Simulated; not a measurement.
Basis sets compared for AlMe2Br (C2H6AlBr). Total charge 0; singlet. Geometry PBE0-D4/def2-SVP. The program on 4 threads of Intel Xeon Platinum 8488C on a shared host; times are rough, and most runs start from earlier orbitals.

```csv
atom,x (Å),y (Å),z (Å)
Al1,0.442,0.010,-0.432
C2,0.767,0.992,1.217
H3,0.818,0.299,2.075
H4,-0.061,1.690,1.430
H5,1.704,1.568,1.193
C6,-1.177,-1.003,-0.814
H7,-2.044,-0.325,-0.895
H8,-1.405,-1.706,0.004
H9,-1.110,-1.575,-1.751
Br10,2.067,0.051,-2.027
```

The 6-31G sets use Cartesian d functions. B3LYP takes the VWN-RPA correlation.

Binding counts from free atoms (Al doublet, C triplet, H doublet, Br doublet) in the same basis, without a counterpoise term.

| level | functions | energy (Eh) | HOMO (eV) | LUMO (eV) | binding per atom (eV) | wall time |
| --- | --- | --- | --- | --- | --- | --- |
| HF/STO-3G | 43 | -2862.1084 | -7.59 | 8.09 | 3.86 | 0.15 s |
| HF/6-31G | 72 | -2893.2181 | -10.63 | 1.74 | 2.66 | 0.5 s |
| PBE-D4/def2-SVP | 108 | -2895.4054 | -6.39 | -1.47 | 3.71 | 0.8 s |
| B3LYP-D4/6-31G | 72 | -2896.1341 | -7.43 | -1.11 | 3.55 | 0.95 s |
| PBE0-D4/def2-SVP | 108 | -2895.5411 | -7.69 | -0.73 | 3.69 | 1.2 s |

Task: Estimate the rows for PBE-D4/def2-TZVP, B3LYP-D4/def2-TZVP, PBE0-D4/def2-TZVP (with forces).

Result: 
```
                          level  functions  energy (Eh)  HOMO (eV)  LUMO (eV)  binding per atom (eV)  wall time
               PBE-D4/def2-TZVP        183   -2895.8947      -6.53      -1.55                   3.69      1.4 s
             B3LYP-D4/def2-TZVP        183   -2896.6021      -7.55      -0.99                   3.65      2.2 s
PBE0-D4/def2-TZVP (with forces)        183   -2896.0251      -7.78      -0.78                   3.67      2.8 s
```
